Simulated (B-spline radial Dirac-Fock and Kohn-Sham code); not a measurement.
# X-ray scattering factor of La

System: neutral lanthanum, configuration 1s2 2s2 2p6 3s2 3p6 3d10 4s2 4p6 4d10 5s2 5p6 6s2 6p1 (an excited configuration).

Input of the calculation (task.json; shells as n, l, electrons):

```json
{"items": [{
  "Z": 57,
  "q": 0,
  "cfg": [[1, 0, 2], [2, 0, 2], [2, 1, 6], [3, 0, 2], [3, 1, 6], [3, 2, 10], [4, 0, 2], [4, 1, 6], [4, 2, 10], [5, 0, 2], [5, 1, 6], [6, 0, 2], [6, 1, 1]],
  "A": 139,
  "rrms": 4.855,
  "do": ["scatter"],
  "s": [0.0, 0.1, 0.11, 0.13, 0.16, 0.18, 0.21, 0.25, 0.3, 0.35, 0.41, 0.48, 0.56, 0.66, 0.78, 0.92, 1.08, 1.26, 1.49, 1.75, 2.05, 2.41, 2.83],
  "pz": [0, 0.1, 0.2, 0.3, 0.4, 0.5, 0.6, 0.8, 1.0, 1.2, 1.4, 1.6, 1.8, 2.0, 2.5, 3.0, 4.0, 5.0, 7.0, 10.0, 15.0, 20.0, 30.0, 40.0, 60.0, 100.0],
  "hv_scatter": [8047.8, 10000, 17479.3, 20000, 30000, 100000, 200000, 500000]
}]}
```

Command: `python xray_run.py task.json out`

The computed values come from a radial finite-basis atomic code: configuration-average Dirac-Fock orbitals. f₀ is the Fourier transform of the spherical electron density, S the Waller-Hartree incoherent function, and s = sin θ/λ.

```
s (Å⁻¹)      f₀       S
      0  57.000   0.000
    0.1  51.643   5.361
   0.11  50.956   5.889
   0.13  49.627   6.905
   0.16  47.711   8.388
   0.18  46.458   9.358
   0.21  44.596  10.777
   0.25  42.164  12.600
    0.3  39.296  14.769
   0.35  36.706  16.765
   0.41  33.977  18.855
   0.48  31.219  20.916
   0.56  28.465  22.986
   0.66  25.467  25.393
   0.78  22.470  28.111
   0.92  19.775  31.014
   1.08  17.536  33.891
   1.26  15.640  36.511
   1.49  13.573  39.078
   1.75  11.403  41.338
   2.05   9.216  43.471
   2.41   7.282  45.572
   2.83   5.918  47.533
```

f₀ starts at the number of electrons, 57, and has fallen to half at s ≈ 0.56 Å⁻¹. The sum of ⟨r²⟩ over the electrons is 117.4 bohr². It fixes the forward electron scattering factor, f_e(0) = (a₀/3)Σ⟨r²⟩ = 20.707 Å.
